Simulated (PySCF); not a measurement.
Electrostatic solvation of a mixed set.

Computed with PySCF at PBE0/pcSseg-1, non-relativistic, each on one gas-phase PBE0-D3(BJ)/def2-SVP geometry that isn't relaxed in the solvent. The solvent is an IEF-PCM continuum (Bondi radii, 1.10 Å for H, scaled by 1.2). Only the electrostatic response of the medium enters. Spin–orbit coupling is left out although an atom past zinc is present.

Problem. Order them by E(solvent) − E(gas) in dimethylsulfoxide (ε = 46.83), most negative first (kcal/mol).
A. `F[CH](F)[GeH3]`
B. `[CH2:1]=[CH:2][c:3]1[cH:4][cH:5][cH:6][cH:7][n:8]1` with C1–C2–C3–C4 180°
C. `[CH3:1][C:2](=[O:3])[CH2:4][P@@H+:5]([CH3:6])[CH2:7][SiH3:8]` (charge +1) with C1–C2–C4–P5 -179°, C2–C4–P5–C6 170°, C4–P5–C7–Si8 172°

Solution. C (-55.2), B (-5.0), A (-2.6).

```
                  SMILES  charge  ΔE (kcal/mol)  polarisation term (kcal/mol)  HOMO shift (eV)  dipole gas (D)  dipole solvent (D)  atoms
CC(=O)C[P@@H+](C)C[SiH3]       1          -55.2                         -57.8            +3.68               –                   –     22
             C=Cc1ccccn1       0           -5.0                          -6.1            -0.09            1.84                2.81     15
          F[CH](F)[GeH3]       0           -2.6                          -3.0            +0.15            1.84                2.25      8
```

The ion comes first with 55.2 kcal/mol, the neutral species gain 5.0 at most. The polarisation term is half the interaction of the solute with the induced surface charges. No dipole is given for ions, as it depends on the origin.

Time and hardware: 6 timed runs behind this (PBE0/pcSseg-1 NMR shielding; inputs of 8 to 22 atoms) took 5.9 to 63 s of wall time each (median 30 s), on one thread of Arm Neoverse V1 (where recorded). Some hosts were shared, so the times are rough.
